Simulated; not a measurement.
Species: Ar3+. Configuration: [Ne] 3s2 3p3.

Calculated with a radial shooting solver on a logarithmic mesh with Libxc functionals: scalar-relativistic Kohn-Sham, PW91, spin-unpolarised, spherical densities, point nucleus.

Energy parts (eV):
part                      energy
total                 -14318.833
kinetic                14395.919
electron-nucleus      -33478.233
Hartree                 5569.070
exchange-correlation    -805.589

Orbitals (lengths in bohr, moments of r in powers of bohr; <r^-3> diverges for s and p1/2; r(90%) holds 90 % of the orbital's charge):
orbital  occ.  eigenvalue (eV)  <r^-3>  r(90%)
1s          2        -3171.327       -   0.153
2s          2        -345.2456       -   0.645
2p          6        -278.4748   127.5   0.622
3s          2         -65.6565       -    1.91
3p          3         -50.0249   14.25    2.12
3d          0         -27.8850  0.9631    2.70
4s          0         -21.8948       -    4.38

The highest occupied level is 3p at -50.025 eV. The density falls to 0.001 e/bohr^3 at r = 2.98 bohr. For comparison, the ionisation energy in NIST's Atomic Spectra Database is 59.6 eV (semi-empirical). In exact Kohn-Sham theory the highest level is minus the ionisation energy, but local and semilocal functionals leave it too shallow, through self-interaction and a potential that decays too fast; potentials with the right tail come closer.

Beside tabulated values, note that spin-unpolarised runs miss the spin-polarisation part of the exchange energy of open shells.

The run behind this needed 0.11 s of wall time on one thread (processor not recorded).
